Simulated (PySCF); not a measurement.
## At (astatine, neutral) across methods

[Xe] 4f14 5d10 6s2 6p5, 2P determinant. All numbers are calculated (PySCF 2.14, a scalar-relativistic core potential, in def2-QZVPPD with the def2 core potential (60 electrons)).

```tsv
method	E (hartree)	mean ε 6s β (eV)	mean ε 6p α (eV)	mean ε 6p β (eV)	Σ⟨r²⟩ (bohr²)	⟨S²⟩
B3LYP	-262.5617	-20.298	-7.841	-7.229	70.00	0.752
PBE	-262.4905	-18.911	-6.978	-6.350	69.96	0.753
CAM-B3LYP	-262.4630	-22.211	-9.338	-8.705	69.84	0.753
PBE0	-262.4799	-20.571	-8.125	-7.424	69.59	0.754
LDA	-262.1553	-19.280	-7.112	-6.527	69.89	0.751
r2SCAN	-262.5882	-19.289	-7.339	-6.600	69.50	0.755
HSE06	-262.4761	-20.144	-7.703	-7.026	69.75	0.753
UHF	-261.36137	-24.428	-10.767	-9.775	70.09	0.759
B97-3	-262.5148	-20.599	-8.086	-7.390	69.57	0.753
```

Energies and moments cover only the electrons outside the core potential. Spin-orbit coupling, absent here, splits the open shell strongly.
